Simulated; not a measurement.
One start relaxed at several levels (unnamed code in def2-TZVPD; correlated levels with the program's default frozen cores; r2SCANh unrestricted, CAM-B3LYP unrestricted, MP2 restricted, CCSD(T) restricted): [HS2]−, multiplicity 1.

```xyz
3

S      1.4550    -0.3310     0.0483
S     -0.3339     0.6852    -0.0248
H     -1.1210    -0.3542    -0.0235
```
Charge -1, spin multiplicity 1.

MP2 started from a stationary point reached with r2SCANh/def2-TZVPD; CCSD(T) started from a stationary point reached with r2SCANh/def2-TZVPD. Bonds are judged by distance (1.2 times the sum of covalent radii, 1.32 for bridging hydrogen, 1.5 where pieces are held stiffly; atoms across a flat four-ring of two O, N, S or halogen bridges, and doubly bridged s-block atoms, are not joined).

```tsv
level	first stationary point	lowering from it (kcal/mol)	final structure	point group	S–S bonds (Å)	S–H bonds (Å)	lowest mode (cm⁻¹)	rough cost (core-s, shared machine)
r2SCANh	minimum	0.0	same bonds	Cs	2.075	1.352	494	70
CAM-B3LYP	minimum	0.0	same bonds	Cs	2.087	1.347	487	60
MP2	minimum	0.0	same bonds	Cs	2.084	1.346	499	70 (from a pre-relaxed start)
CCSD(T)	minimum	0.0	same bonds	Cs	(withheld)	1.352	(withheld)	600 (from a pre-relaxed start)
```

Q: Estimate the withheld CCSD(T) entries.

A: 
- CCSD(T), S–S bonds (Å): 2.109
- CCSD(T), lowest mode (cm⁻¹): 470

No other multiplicity that converged ends lower.
r2SCANh, CAM-B3LYP: At the end point <S²> = 0.00.
